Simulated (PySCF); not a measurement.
MgHBr, SMILES [MgH][Br]. Heavy atoms are numbered as in [MgH:1][Br:3]. Hydrogens are named by the atom that carries them.

The structure is a stationary point at B3LYP-D3(BJ)/def2-TZVP.

Computed with B3LYP/def2-TZVPD (PySCF).

Atomic charges (e), one atom of each kind:

| atom | meta-Löwdin | IAO |
|---|---|---|
| Mg1 (MgH) | 1.22 | [?] |
| H on Mg1 | -0.46 | [?] |
| Br3 | -0.77 | [?] |

Task: Complete the blanks. (An estimate is asked for; the answer gives what the named calculation found.)

Result: 
- Mg1 (MgH), IAO: 1.32
- H on Mg1, IAO: -0.52
- Br3, IAO: -0.80
